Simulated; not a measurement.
Results of a calculation; reference values are marked as such.
The uranium ion U4+, configuration [Xe] 4f14 5d10 5f2 6p6 7p2 (not the ground configuration). Level of theory: Dirac Kohn-Sham, RPBE, spin-unpolarised, spherical densities, finite nucleus; open shells fill j = l - 1/2 first; Fermi nuclear charge, rms radius 5.8571 fm (a radial shooting solver on a logarithmic mesh with Libxc functionals).

Spin-orbit splittings of the eigenvalues, e(l+1/2) - e(l-1/2), with zeta = 2 splitting/(2l+1) and mean radii in bohr:

shell  occ.  splitting (eV)  zeta (eV)  <r> j=l-1/2  <r> j=l+1/2
2p        6            3826       2551      0.04577      0.05599
3p        6               ?          ?       0.1382       0.1566
3d       10           178.9      71.57       0.1351       0.1405
4p        6           229.8      153.2       0.3183       0.3547
4d       10           42.30      16.92       0.3516       0.3625
4f       14           11.02      3.149       0.3519       0.3573
5p        6           54.51      36.34       0.6939       0.7715
5d       10           8.201      3.280       0.8606       0.8872
5f        2           1.094     0.3124        1.239        1.260
6p        6           10.96      7.304        1.541        1.713
6d        0           1.300     0.5198        2.148        2.209
7p        2           2.670      1.780        3.222        3.500

Estimate the 3p splitting.

Answer. 881.6 eV (zeta = 587.7 eV).

Timing: the calculation behind this took 0.2 s (wall time) on one thread of Intel Xeon Platinum 8375C. The host was shared with other jobs.
